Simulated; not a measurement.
Reaction (formal exchange of groups at the Si–C bond): `C[SiH2][SiH](C)F` + `BNC=C` → `B[SiH2][SiH](C)F` + `C=CNC`

Isolated molecules relaxed with PBE0-D4/def2-TZVP; ΔE leaves out vibrations. CBS: MP2 limit from def2 TZ/QZ plus the TZ coupled-cluster correction, frozen cores. Functionals use def2-TZVPP. Each species was taken in one conformer, which may not be the lowest.

| level | ΔE (kJ/mol) |
| --- | --- |
| r2SCAN-D4 | 230.3 |
| PBE-QIDH | 233.8 |
| BLYP | 228.8 |
| HF/CBS(def2) | 231.5 |

Problem. What does CCSD(T)/CBS give? (Estimate.)

Solution. The calculation gave: +235.2 kJ/mol. The listed levels differ from it by -4.9, -1.4, -6.4, -3.7 kJ/mol.

Largest T1 diagnostic among the species: 0.013.

Leaving LDA and LC-ωPBE aside and taking each functional with its dispersion term where it has one, the values, not all of them listed here, spread over 18.0 kJ/mol, from revPBE-D4 to ωB97M-V. LDA lies +7.3 kJ/mol from PBE without D4. In def2-TZVPP, CCSD(T) changes the Hartree–Fock value by +3.1 kJ/mol (the triples alone add +0.6 kJ/mol) and MP2 changes it by +11.8 kJ/mol.

CCSD(T)/CBS has its own doubt, a few kJ/mol and more with outer-core shells, so smaller differences from it don't rank the levels.

Wall-clock times of runs on species here (10 to 14 atoms): revPBE-D4/def2-TZVPP single point (4 runs), 0.95 to 2.5 s each; CCSD(T)/def2-TZVPP single point (4 runs), 26 s to 4.3 min each. They ran on 2 to 4 threads of various AMD EPYC processors (where recorded). Some hosts were shared, so the times are rough. The program was a development build.
